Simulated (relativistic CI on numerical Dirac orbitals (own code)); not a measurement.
## Fm II: what numerical and physical settings do to a radial Dirac CI calculation

Reference input:

```
atom Fm  Z=100  charge=1  electrons=99
nucleus A=257  rms_radius_fm=5.8852
hamiltonian dirac-coulomb  breit=on  qed=on  c_scale=1
orbitals kli  potential=per-configuration
slater_scale 1
correlation none
mixing on
grid step=0.0125 r_max=161.8
scf mixing=0.4 start=green max_iterations=150 tolerance=2e-08 node_fill=0.05
configurations
  [Rn] 5f12 7s
end
```

Computed lowest total energy -34775.59391 Ha, first excitation 1103.3 cm⁻¹, 14 SCF steps. Runs with settings changed; * marks those that are bad on purpose:

```csv
Changed,Outcome,Lowest level,ΔE (Ha),First excitation (cm⁻¹),SCF steps,Message
"SCF tolerance 1e-06, Breit term off",converged,5f12.7s 4H_13/2,-51.2,1102.1,12,
Breit term off,converged,5f12.7s 4H_13/2,-51.2,1102.1,14,
start potential bare,converged,5f12.7s 4H_13/2,7.06e-10,1103.3,33,
grid step 0.08 *,converged,5f12.7s 4H_13/2,0.0163,1103.1,14,
node fill of the KLI weights 50 *,converged,5f12.7s 4H_13/2,1.88,1304.7,29,
```

With so few configurations and no correlation, terms lie too far apart (by 10 to 50 % near neutrality), their order can be wrong, and levels of other configurations are missing.
